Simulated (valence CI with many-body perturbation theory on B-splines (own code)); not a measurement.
E1 line list for Db XCIII

Computed by configuration interaction combined with many-body perturbation theory (CI+MBPT): three valence electrons over a frozen Dirac-Fock core [Ne], radial functions for each j: 11 s, 11 p, 9 d, 7 f, 5 g, 2 h, 1 i, with the one-electron correlation potential Σ1 (screened to all orders), the two-electron term Σ2, the three-electron term Σ3, Breit, model QED; selected single and double excitations, second order for the rest (own B-spline code, finite nucleus).

The last digits are not significant, and no measured levels were compared; by estimate large intervals hold to a few tenths of a per cent, small ones and those within an open d or f shell to about a per cent.

Lines 1 to 50 of 277 in falling wavelength, among levels below 5815.4 eV, chosen from the strongest by gf and those to the six lowest levels. Wavelengths and rates use the calculated energies. Electric multipoles are in the length gauge, E1 and E2 with the static RPA response of the core. Weak lines are less certain than strong ones. Lines between different terms over intervals too small for the method are left out, as are lines whose strength nearly cancels. The highest levels of a list are the least certain.

Levels are named by their leading jj configuration (3d3/2^4 stands for four electrons in 3d with j = 3/2), which in mixed levels can hold well under half, so a name can repeat and another be missing. Letters in brackets count levels of one name in rising energy.

```tsv
λ vac (Å)	Upper	Lower	A (s⁻¹)	log gf	Branch %
49.31	(3s 3p1/2 3p3/2) J=3/2 [a]	(3s^2 3p3/2) J=3/2	4.01e+09	-2.23	0.7
47.75	(3p1/2 3p3/2 3d5/2) J=9/2	(3s 3p3/2 3d5/2) J=7/2 [b]	1.97e+10	-1.17	0.1
45.21	(3s 3p1/2 3d3/2) J=3/2 [a]	(3s 3p1/2 3p3/2) J=3/2 [b]	3.00e+09	-2.43	2.6
45.02	(3p1/2 3d3/2^2) J=5/2	(3s 3d3/2^2) J=3/2	2.87e+10	-1.28	0.2
44.07	(3s 3p1/2 3p3/2) J=5/2	(3s^2 3p3/2) J=3/2	3.95e+10	-1.16	88.2
43.88	(3s 3p1/2 3d5/2) J=7/2	(3s^2 3d5/2) J=5/2	5.55e+10	-0.89	3.2
42.87	(3s 3d3/2 3d5/2) J=7/2 [b]	(3s 3p3/2 3d5/2) J=5/2 [b]	3.18e+10	-1.15	0.0
42.73	(3p1/2 3p3/2 3d3/2) J=7/2	(3s 3p3/2 3d3/2) J=5/2 [b]	3.37e+10	-1.13	0.1
42.43	(3s 3p3/2 3d3/2) J=5/2 [b]	(3s 3p3/2^2) J=3/2	2.67e+10	-1.36	0.0
42.32	(3p1/2 3p3/2 3d5/2) J=9/2	(3s 3p3/2 3d5/2) J=7/2 [a]	2.01e+10	-1.27	0.1
41.93	(3s 3p1/2 3d3/2) J=3/2 [a]	(3s 3p1/2 3p3/2) J=5/2	3.77e+09	-2.40	3.3
41.56	(3p1/2 3p3/2^2) J=1/2	(3s 3p3/2^2) J=1/2	8.66e+10	-1.35	0.1
41.51	(3p1/2 3p3/2 3d5/2) J=5/2 [a]	(3s 3p3/2 3d5/2) J=3/2 [a]	5.06e+10	-1.11	0.2
41.46	(3s 3p1/2 3d5/2) J=5/2 [b]	(3s^2 3d5/2) J=5/2	4.57e+10	-1.15	2.4
41.39	(3p1/2 3p3/2 3d3/2) J=7/2	(3s 3p3/2 3d3/2) J=7/2	4.14e+10	-1.07	0.1
40.95	(3s 3p1/2 3p3/2) J=3/2 [b]	(3s^2 3p3/2) J=3/2	6.31e+10	-1.20	0.7
40.90	(3s 3p1/2 3d5/2) J=3/2	(3s^2 3d5/2) J=5/2	6.22e+10	-1.20	1.6
40.75	(3s 3p1/2^2) J=1/2	(3s^2 3p1/2) J=1/2	1.01e+11	-1.30	100.0
40.45	(3s 3p1/2 3d3/2) J=5/2	(3s 3p1/2 3p3/2) J=3/2 [b]	2.94e+10	-1.36	38.1
39.95	(3s 3p3/2 3d3/2) J=5/2 [a]	(3s 3p3/2^2) J=5/2	5.15e+10	-1.13	0.2
39.91	(3p1/2^2 3p3/2) J=3/2	(3s 3p1/2 3p3/2) J=3/2 [b]	8.96e+10	-1.07	1.7
39.78	(3p1/2 3p3/2 3d3/2) J=3/2 [a]	(3p1/2 3p3/2^2) J=3/2	5.20e+10	-1.31	0.1
39.47	(3p1/2 3p3/2 3d3/2) J=5/2 [a]	(3s 3p3/2 3d3/2) J=5/2 [a]	7.17e+10	-1.00	0.2
39.46	(3p1/2^2 3d5/2) J=5/2	(3s 3p1/2 3d5/2) J=3/2	7.52e+10	-0.98	3.8
39.21	(3p1/2 3p3/2 3d5/2) J=3/2 [a]	(3s 3p3/2 3d5/2) J=5/2 [a]	9.53e+10	-1.06	0.3
39.02	(3s 3d3/2 3d5/2) J=7/2 [a]	(3s 3p3/2 3d5/2) J=7/2 [a]	4.27e+10	-1.11	0.1
38.97	(3p1/2^2 3d5/2) J=5/2	(3s 3p1/2 3d5/2) J=5/2 [b]	7.92e+10	-0.97	4.0
38.90	(3p1/2 3p3/2 3d5/2) J=5/2 [a]	(3s 3p3/2 3d5/2) J=5/2 [a]	4.82e+10	-1.18	0.2
38.08	(3s 3p1/2 3d3/2) J=3/2 [a]	(3s 3p1/2 3p3/2) J=3/2 [a]	2.19e+10	-1.72	19.0
37.80	(3s 3p1/2 3d3/2) J=5/2	(3s 3p1/2 3p3/2) J=5/2	2.00e+10	-1.59	25.9
37.77	(3p1/2 3p3/2^2) J=3/2	(3s 3p3/2^2) J=5/2	1.14e+11	-1.01	0.2
37.73	(3p1/2^2 3d3/2) J=3/2	(3p1/2^2 3p3/2) J=3/2	1.06e+11	-1.04	29.2
37.68	(3s 3p1/2 3p3/2) J=1/2	(3s^2 3p3/2) J=3/2	7.45e+10	-1.50	0.1
37.53	(3p1/2 3p3/2 3d5/2) J=5/2 [b]	(3s 3p3/2 3d5/2) J=7/2 [a]	7.64e+10	-1.01	0.1
37.42	(3p1/2 3d3/2^2) J=5/2	(3p1/2 3p3/2 3d3/2) J=5/2 [a]	4.42e+10	-1.25	0.3
37.33	(3p1/2^2 3p3/2) J=3/2	(3s 3p1/2 3p3/2) J=5/2	1.32e+11	-0.96	2.5
37.27	(3p1/2 3p3/2 3d3/2) J=5/2 [b]	(3s 3p3/2 3d3/2) J=7/2	1.16e+11	-0.84	0.1
37.27	(3p1/2^2 3d3/2) J=3/2	(3s 3p1/2 3d3/2) J=5/2	1.63e+11	-0.87	45.0
37.19	(3p1/2 3p3/2 3d5/2) J=7/2	(3s 3p3/2 3d5/2) J=9/2	1.12e+11	-0.73	0.2
37.04	(3p1/2^2 3d5/2) J=5/2	(3s 3p1/2 3d5/2) J=7/2	1.49e+11	-0.73	7.5
36.62	(3p1/2 3p3/2 3d5/2) J=9/2	(3s 3p3/2 3d5/2) J=9/2	7.88e+10	-0.80	0.5
36.00	(3p1/2 3d3/2^2) J=3/2	(3p1/2 3p3/2 3d3/2) J=5/2 [b]	9.15e+10	-1.15	0.1
35.07	(3s 3p1/2 3d3/2) J=1/2	(3s 3p1/2 3p3/2) J=3/2 [b]	7.37e+09	-2.57	0.0
34.64	(3s 3p1/2 3d3/2) J=5/2	(3s 3p1/2 3p3/2) J=3/2 [a]	8.78e+07	-4.02	0.1
34.25	(3p1/2^2 3p3/2) J=3/2	(3s 3p1/2 3p3/2) J=3/2 [a]	2.05e+10	-1.84	0.4
32.84	(3s 3p1/2 3d3/2) J=3/2 [b]	(3s 3p1/2 3p3/2) J=3/2 [b]	1.89e+09	-2.91	0.0
32.72	(3s^2 3d3/2) J=3/2	(3s^2 3p3/2) J=3/2	5.93e+08	-3.42	0.0
31.07	(3s 3p1/2 3d3/2) J=3/2 [b]	(3s 3p1/2 3p3/2) J=5/2	3.69e+10	-1.67	0.0
30.62	(3s 3p1/2 3d3/2) J=1/2	(3s 3p1/2 3p3/2) J=3/2 [a]	1.30e+10	-2.44	0.0
28.91	(3s 3p1/2 3d3/2) J=3/2 [b]	(3s 3p1/2 3p3/2) J=3/2 [a]	2.14e+07	-4.97	0.0
```

How does gf follow from A for the line at 34.64 Å?

gf = 1.4992 × (2J+1)_upper × A / σ², with σ = 2886475 cm⁻¹ and 2J+1 = 6: gf = 9.48e-05.

Time and hardware: the calculation behind this took 76 s of wall time on one thread of Arm Neoverse V2. The host was shared with other jobs, which can slow a run.
